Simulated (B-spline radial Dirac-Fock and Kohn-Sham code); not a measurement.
# X-ray scattering factor of Pu⁴⁺

System: the Pu⁴⁺ ion, [Rn] 5f2 6d2 (not the ground configuration).

The run's input, task.json:

```json
{"items": [{
  "Z": 94,
  "q": 4,
  "cfg": [[1, 0, 2], [2, 0, 2], [2, 1, 6], [3, 0, 2], [3, 1, 6], [3, 2, 10], [4, 0, 2], [4, 1, 6], [4, 2, 10], [4, 3, 14], [5, 0, 2], [5, 1, 6], [5, 2, 10], [5, 3, 2], [6, 0, 2], [6, 1, 6], [6, 2, 2]],
  "A": 244,
  "rrms": 5.8948,
  "do": ["scatter"],
  "s": [0.0, 0.05, 0.1, 0.15, 0.2, 0.25, 0.3, 0.35, 0.4, 0.45, 0.5, 0.6, 0.7, 0.8, 0.9, 1.0, 1.1, 1.2, 1.4, 1.6, 1.8, 2.0, 2.5, 3.0, 3.5, 4.0, 5.0, 6.0],
  "pz": [0, 0.1, 0.2, 0.3, 0.4, 0.5, 0.6, 0.8, 1.0, 1.2, 1.4, 1.6, 1.8, 2.0, 2.5, 3.0, 4.0, 5.0, 7.0, 10.0, 15.0, 20.0, 30.0, 40.0, 60.0, 100.0],
  "hv_scatter": [1000, 2000, 5000, 10000, 17479.3, 30000, 50000, 200000]
}]}
```

Command: `python xray_run.py task.json out`

Method: configuration-average Dirac-Fock orbitals. Computed with a radial finite-basis atomic code. f₀ is the Fourier transform of the spherical electron density, S the Waller-Hartree incoherent function, and s = sin θ/λ. The electron scattering factor follows from the Mott-Bethe formula f_e = 0.023934 Å⁻¹·(Z − f₀)/s².

| s (Å⁻¹) | f₀ | S | f_e (Å) |
| --- | --- | --- | --- |
| 0 | 90.000 | 0.000 | – |
| 0.05 | 89.059 | 0.956 | 47.302 |
| 0.1 | 86.446 | 3.369 | 18.079 |
| 0.15 | 82.685 | 6.359 | 12.037 |
| 0.2 | 78.376 | 9.353 | 9.349 |
| 0.25 | 74.005 | 12.210 | 7.657 |
| 0.3 | 69.861 | 14.945 | 6.419 |
| 0.35 | 66.066 | 17.549 | 5.458 |
| 0.4 | 62.627 | 19.976 | 4.693 |
| 0.45 | 59.505 | 22.198 | 4.077 |
| 0.5 | 56.641 | 24.234 | 3.577 |
| 0.6 | 51.508 | 27.941 | 2.825 |
| 0.7 | 46.989 | 31.395 | 2.296 |
| 0.8 | 43.000 | 34.652 | 1.907 |
| 0.9 | 39.499 | 37.686 | 1.610 |
| 1 | 36.432 | 40.482 | 1.378 |
| 1.1 | 33.724 | 43.026 | 1.192 |
| 1.2 | 31.301 | 45.311 | 1.042 |
| 1.4 | 27.092 | 49.195 | 0.817 |
| 1.6 | 23.554 | 52.448 | 0.659 |
| 1.8 | 20.639 | 55.347 | 0.542 |
| 2 | 18.331 | 58.017 | 0.453 |
| 2.5 | 14.686 | 63.896 | 0.304 |
| 3 | 12.596 | 68.615 | 0.216 |
| 3.5 | 10.851 | 72.158 | 0.162 |
| 4 | 9.202 | 74.801 | 0.127 |
| 5 | 6.657 | 78.538 | 0.084 |
| 6 | 5.299 | 81.130 | 0.059 |

f₀ starts at the number of electrons, 90, and has fallen to half at s ≈ 0.75 Å⁻¹. The sum of ⟨r²⟩ over the electrons is 52.09 bohr². For an ion f_e diverges as s goes to zero, because of the net charge.
